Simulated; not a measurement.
Task: The mean radii <r> (bohr) of the occupied orbitals of an atom or ion are listed with their occupations. Calculated with a radial shooting solver on a logarithmic mesh with Libxc functionals: scalar-relativistic Kohn-Sham, revPBE, spin-polarised, spherical densities, finite nucleus; Fermi nuclear charge, rms radius of each element as measured or else 0.836 A^(1/3) + 0.57 fm.

| orbital | occ. | <r> |
|---|---|---|
| 1s down | 1 | 0.01280 |
| 1s up | 1 | 0.01280 |
| 2s up | 1 | 0.05371 |
| 2s down | 1 | 0.05371 |
| 2p up | 3 | 0.05065 |
| 2p down | 3 | 0.05065 |
| 3s up | 1 | 0.1387 |
| 3s down | 1 | 0.1387 |
| 3p up | 3 | 0.1439 |
| 3p down | 3 | 0.1439 |
| 3d up | 5 | 0.1312 |
| 3d down | 5 | 0.1312 |
| 4s up | 1 | 0.2989 |
| 4s down | 1 | 0.2989 |
| 4p up | 3 | 0.3237 |
| 4p down | 3 | 0.3237 |
| 4d up | 5 | 0.3351 |
| 4d down | 5 | 0.3350 |
| 4f up | 7 | 0.3275 |
| 4f down | 7 | 0.3274 |
| 5s up | 1 | 0.6139 |
| 5s down | 1 | 0.6124 |
| 5p up | 3 | 0.6926 |
| 5p down | 3 | 0.6905 |
| 5d up | 5 | 0.8030 |
| 5d down | 5 | 0.8006 |
| 6s up | 1 | 1.317 |
| 6s down | 1 | 1.330 |
| 6p up | 3 | 1.592 |
| 6p down | 3 | 1.618 |
| 5f up | 6 | 1.138 |

Name the element and its charge. Open shells, if any, are filled with parallel spins first.

Result: Z = 96, curium, charge +4: Cm4+ in [Rn] 5f6. The 1s radius gives Z: for a bare nucleus <r> = (2 gamma + 1)/(2Z) with gamma = sqrt(1 - (Z/c)^2), 0.01264 bohr for Z = 96, and screening makes it slightly larger (0.01280 here). The occupations add up to 92, and the charge is Z minus that.

Time and hardware: the calculation behind this took 0.34 s (wall time) on one thread (processor not recorded).
